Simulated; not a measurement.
All-electron atom: Th+ in [Rn] 5f1 6d1 7f1 (not the ground configuration). Method: scalar-relativistic Kohn-Sham, r2SCAN, spin-unpolarised, spherical densities, finite nucleus; meta-GGA in the generalised Kohn-Sham scheme; Fermi nuclear charge, rms radius 5.7848 fm; computed with a radial shooting solver on a logarithmic mesh with Libxc functionals.

Normalised radial functions P(r) = r R(r), r in bohr:

r	6p	6d	7f
0.0009641	0.0018	0.0000	0.0000
0.00115	0.0024	0.0000	0.0000
0.001382	0.0032	0.0000	0.0000
0.001648	0.0042	0.0000	0.0000
0.001981	0.0057	0.0000	0.0000
0.002362	0.0075	0.0001	0.0000
0.002839	0.0100	0.0001	0.0000
0.003413	0.0134	0.0002	0.0000
0.004069	0.0176	0.0003	0.0000
0.004891	0.0232	0.0005	0.0000
0.005833	0.0302	0.0007	0.0000
0.007011	0.0394	0.0012	0.0000
0.00836	0.0503	0.0018	0.0000
0.01005	0.0642	0.0029	0.0000
0.01198	0.0798	0.0045	0.0000
0.0144	0.0981	0.0071	0.0000
0.01731	0.1175	0.0110	0.0001
0.02065	0.1352	0.0165	0.0001
0.02482	0.1496	0.0248	0.0003
0.02959	0.1554	0.0357	0.0005
0.03557	0.1477	0.0509	0.0009
0.04241	0.1220	0.0691	0.0015
0.05098	0.0722	0.0911	0.0026
0.06079	0.0033	0.1127	0.0043
0.07307	-0.0824	0.1313	0.0070
0.08784	-0.1632	0.1389	0.0109
0.1047	-0.2103	0.1278	0.0162
0.1259	-0.1997	0.0901	0.0230
0.1501	-0.1177	0.0275	0.0304
0.1805	0.0310	-0.0574	0.0379
0.2152	0.1883	-0.1377	0.0430
0.2587	0.2947	-0.1910	0.0440
0.3084	0.2768	-0.1856	0.0385
0.3707	0.1131	-0.1081	0.0249
0.4456	-0.1436	0.0285	0.0037
0.5314	-0.3680	0.1750	-0.0213
0.6387	-0.4572	0.2879	-0.0482
0.7616	-0.3389	0.3096	-0.0701
0.9155	-0.0287	0.2204	-0.0847
1.092	0.3432	0.0432	-0.0884
1.312	0.6760	-0.1929	-0.0810
1.565	0.8448	-0.4110	-0.0638
1.881	0.8366	-0.5795	-0.0365
2.261	0.6828	-0.6561	-0.0010
2.696	0.4756	-0.6391	0.0395
3.24	0.2718	-0.5506	0.0889
3.864	0.1316	-0.4277	0.1408
4.645	0.0496	-0.2883	0.1886
5.539	0.0154	-0.1719	0.2137
6.657	0.0034	-0.0842	0.1992
7.939	0.0006	-0.0344	0.1321
9.542	0.0001	-0.0102	0.0130
11.47	0.0000	-0.0023	-0.1330
13.68	0.0000	-0.0004	-0.2532
16.44	0.0000	0.0000	-0.3048
19.6	0.0000	0.0000	-0.2643
23.56	0.0000	0.0000	-0.1475
28.1	0.0000	0.0000	-0.0546
33.78	0.0000	0.0000	-0.0125
40.27	0.0000	0.0000	-0.0020
48.41	0.0000	0.0000	-0.0002

6p: eigenvalue -32.389 eV, 4 radial nodes at r = 0.0613, 0.174, 0.404, 0.928 bohr, <r> = 1.90 bohr, 90 % of the charge inside 2.73 bohr. 6d: eigenvalue -11.236 eV, 3 radial nodes at r = 0.160, 0.430, 1.13 bohr, <r> = 2.88 bohr, 90 % of the charge inside 4.34 bohr. 7f: eigenvalue -1.679 eV, 3 radial nodes at r = 0.458, 2.27, 9.71 bohr, <r> = 15.6 bohr, 90 % of the charge inside 21.9 bohr.

The calculation behind this took 0.17 s of wall time on one thread (processor not recorded).
